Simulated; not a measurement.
Charge is removed step by step from the 3s1/2 level of Pb60+, starting from [Ar] 3d4. Method: Dirac Kohn-Sham, PBEsol, spin-unpolarised, spherical densities, point nucleus; open shells fill j = l - 1/2 first; computed with a radial shooting solver on a logarithmic mesh with Libxc functionals. At the starting occupation the eigenvalue is -7508.6 eV. Estimate the energy to remove one whole electron from this level, the eigenvalue at the end, and how far E(n) bends from a straight line.

Answer. Delta-SCF 7578.1 eV; final eigenvalue -7647.8 eV; the deviation from the straight line is -17.406 eV at 0.5 electron removed, the largest on the grid computed. Slater's transition state (half an electron removed) gives 7578.1 eV. Integrating minus the eigenvalue over the occupation (Janak's theorem) gives 7578.1 eV. The mean slope of the eigenvalue, de/dn, is 139 eV per electron.

Run times: 9 timed runs behind this took 0.07 to 0.09 s of wall time each (median 0.08 s), on one thread (processor not recorded).
